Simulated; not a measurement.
Reaction (cleavage of the Al–Si bond): `C[SiH]([AlH2])O[SiH3]` + NH₃ → `[NH2][AlH2]` + `C[SiH2]O[SiH3]`

Isolated molecules relaxed with PBE0-D4/def2-TZVP; ΔE leaves out vibrations. CBS: MP2 limit from def2 TZ/QZ plus the TZ coupled-cluster correction, frozen cores. This one scheme is used for every species. Functionals use def2-TZVPP. B3LYP here is the variant with VWN-RPA as its local correlation; programs differ in this. One conformer a species, not always the lowest.

**Question.** Is it downhill or uphill in electronic energy at CCSD(T)/CBS, and by how much? (Estimate.)

**Answer.** The program gave: Downhill: ΔE = -115.6 kJ/mol.

**Question.** What do these levels give: PBE-D4, PBE0-D4, B3LYP-D4, ωB97X-V, ωB97M-V, B2PLYP, PBE, PBE0, HF/def2-TZVPP, CCSD/def2-TZVPP, HF/def2-QZVPP, CCSD/CBS(def2)? (Best estimate.)

**Answer.** The calculation gave: PBE-D4 -97.6, PBE0-D4 -101.3, B3LYP-D4 -115.2, ωB97X-V -114.6, ωB97M-V -121.9, B2PLYP -123.4, PBE -101.1, PBE0 -104.8, HF/def2-TZVPP -129.6, CCSD/def2-TZVPP -117.7, HF/def2-QZVPP -131.1, CCSD/CBS(def2) -117.5 kJ/mol.

Largest T1 diagnostic among the species: 0.011.

The D4 term adds +5.5 kJ/mol with B3LYP and +3.5 kJ/mol with PBE0; it sums over pairs of atoms, weighted by their polarisabilities, and B3LYP, whose exchange is more repulsive, gets the larger term. In def2-TZVPP, CCSD(T) changes the Hartree–Fock value by +13.8 kJ/mol (the triples alone add +1.9 kJ/mol) and MP2 changes it by +4.4 kJ/mol.

Wall times of runs on species here (4 to 14 atoms): PBE-D4/def2-TZVPP single point (4 runs), 1.1 to 6 s each on 2 to 4 threads; PBE0-D4/def2-TZVP vibrational analysis (3 runs), 7.5 s to 6.1 min each on 2 threads. They ran on AMD EPYC 7R13 or Arm Neoverse V2 (where recorded). Some hosts were shared, and the program was a development build.
